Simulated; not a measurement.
Cm52+, configuration [Ar] 3d10 4s2 4p4 4d10 (not the ground configuration).

Method: Dirac Kohn-Sham, revPBE, spin-unpolarised, spherical densities, finite nucleus; open shells fill j = l - 1/2 first; Fermi nuclear charge, rms radius 5.8153 fm; computed with a radial shooting solver on a logarithmic mesh with Libxc functionals.

Energy parts (eV):
part                       energy
total                  -799656.89
kinetic                1014275.85
electron-nucleus      -1968049.67
Hartree                 165245.82
exchange-correlation    -11128.89

Orbitals (lengths in bohr, moments of r in powers of bohr; <r^-3> diverges for s and p1/2):
\begin{tabular}{lrrrrrr}
orbital & occ. & eigenvalue (eV) & <r^-3> & <1/r> & <r^2> & small-component weight \\ \hline
1s1/2 & 2 & -131013.2 & - & 132.4 & 0.0002319 & 1.41e-01 \\
2s1/2 & 2 & -27004.16 & - & 33.82 & 0.003388 & 3.35e-02 \\
2p1/2 & 2 & -26200.76 & - & 33.84 & 0.002308 & 3.37e-02 \\
2p3/2 & 4 & -21458.25 & 41330 & 23.95 & 0.003466 & 2.80e-02 \\
3s1/2 & 2 & -8818.042 & - & 12.36 & 0.02161 & 1.17e-02 \\
3p1/2 & 2 & -8451.771 & - & 12.27 & 0.01928 & 1.17e-02 \\
3p3/2 & 4 & -7325.440 & 10700 & 9.666 & 0.02502 & 1.01e-02 \\
3d3/2 & 4 & -6752.817 & 1905 & 9.540 & 0.01863 & 9.91e-03 \\
3d5/2 & 6 & -6529.077 & 1432 & 9.040 & 0.02012 & 9.52e-03 \\
4s1/2 & 2 & -3944.636 & - & 5.725 & 0.08836 & 5.01e-03 \\
4p1/2 & 2 & -3778.791 & - & 5.642 & 0.08608 & 4.93e-03 \\
4p3/2 & 2 & -3418.866 & 3553 & 4.746 & 0.1045 & 4.39e-03 \\
4d3/2 & 4 & -3163.077 & 629.6 & 4.618 & 0.09729 & 4.21e-03 \\
4d5/2 & 6 & -3091.844 & 464.8 & 4.443 & 0.1023 & 4.08e-03 \\
\end{tabular}

The highest occupied level is 4d5/2 at -3091.8 eV. Summed over all electrons, <r^2> = 1.964 bohr^2, which gives a Langevin (diamagnetic) susceptibility term of -1.56 x 10^-6 cm^3/mol.

Run on one thread of a shared host, so times are rough (Arm Neoverse V2): 0.08 s of CPU time, 0.08 s wall, 13 iterations on 2189 mesh points.
